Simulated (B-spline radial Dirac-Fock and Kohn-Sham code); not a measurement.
## Ionisation of each subshell: Rn⁴⁸⁺

System: the Rn⁴⁸⁺ ion, [Kr] 4d2; nuclear rms radius 5.6915 fm (A = 222).

Input of the calculation (task.json; shells as n, l, electrons):

```json
{"items": [{
  "Z": 86,
  "q": 48,
  "cfg": [[1, 0, 2], [2, 0, 2], [2, 1, 6], [3, 0, 2], [3, 1, 6], [3, 2, 10], [4, 0, 2], [4, 1, 6], [4, 2, 2]],
  "A": 222,
  "rrms": 5.6915,
  "do": ["binding"]
}]}
```

Run with: `python xray_run.py task.json out`

Level of theory: ΔSCF Dirac-Fock with Breit, self-energy and vacuum polarisation, finite nucleus, configuration average; a radial B-spline solver. No correlation. Energies are counted from the vacuum level.

All terms are in eV, carry their sign (relaxation lowers the binding energy) and add up to the binding energy; ⟨r⟩ is the mean radius of the orbital in the initial state.

```
subshell  −ε (Koopmans)  relaxation    Gaunt  retardation      QED  binding energy  ⟨r⟩ (bohr)
      1s       101518.1      -64.20  -423.47        40.79  -201.79        100869.4       0.015
      2s        20632.0      -26.05   -50.88         3.96   -32.03         20527.0       0.062
   2p1/2        19914.4      -31.05   -84.63         8.43    -1.55         19805.6       0.051
   2p3/2        17157.2      -26.50   -55.81        12.59    -3.86         17083.6       0.060
      3s         6887.2       -6.45   -10.84         0.89    -7.73          6863.0       0.160
   3p1/2         6569.9       -7.36   -17.69         1.57    -0.59          6545.9       0.151
   3p3/2         5919.9       -6.07   -11.52         2.70    -1.05          5904.0       0.167
   3d3/2         5418.6       -8.08    -8.17         0.79     0.56          5403.7       0.145
   3d5/2         5283.0       -7.53    -5.89         0.86     0.21          5270.7       0.150
      4s         3173.6       -0.92    -3.52         0.36    -2.46          3167.1       0.325
   4p1/2         3024.1       -1.04    -5.55         0.56    -0.18          3017.9       0.321
   4p3/2         2815.6       -0.85    -3.65         0.95    -0.34          2811.7       0.345
      4d         2581.6       -0.93    -2.00         0.36     0.10          2579.1       0.339
```

For the deepest level, K (1s), the Breit terms make up -0.379 % of the binding energy, QED -0.200 % and orbital relaxation -0.064 %.

Going to the tabulated ground configuration of the next ion removes an electron from N4,5 (4d), computed at 2579.1 eV. NIST lists 2606 ± 4 eV as the ionisation energy of this species (theoretical), +26.88 eV from the computed value. Where a p, d or f shell is open in either ion the computed value averages over both j values and all terms, while the table refers to the lowest levels; that difference holds spin-orbit splitting (largest in heavy or highly charged ions), term energies where several electrons share open shells, and correlation, and it can reach 10 % or more.
